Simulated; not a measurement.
Results of a calculation; reference values are marked as such.
All-electron atom: Rn16+ in [Xe] 4f14 5d2. Code: a radial shooting solver on a logarithmic mesh with Libxc functionals. Model: Dirac Kohn-Sham, PBE, spin-unpolarised, spherical densities, point nucleus; open shells are shared between the two j in proportion to 2j + 1.

Normalised radial functions P(r) = r R(r) (large component), r in bohr:

r	4f7/2
0.001142	0.0000
0.001499	0.0000
0.001967	0.0000
0.002582	0.0000
0.003389	0.0000
0.004413	0.0000
0.005793	0.0000
0.007604	0.0001
0.009981	0.0002
0.013	0.0006
0.01706	0.0015
0.02239	0.0040
0.02939	0.0103
0.03858	0.0254
0.05023	0.0580
0.06593	0.1281
0.08654	0.2627
0.1136	0.4920
0.1479	0.8143
0.1942	1.2037
0.2548	1.5293
0.3345	1.6330
0.4391	1.4338
0.5717	1.0242
0.7504	0.5615
0.985	0.2220
1.293	0.0570
1.684	0.0089
2.21	0.0006
2.9	0.0000

4f7/2: eigenvalue -528.46 eV, 0 radial nodes, <r> = 0.404 bohr, 90 % of the charge inside 0.630 bohr.

Time and hardware: the run behind this took 0.23 s of wall time on one thread (processor not recorded).
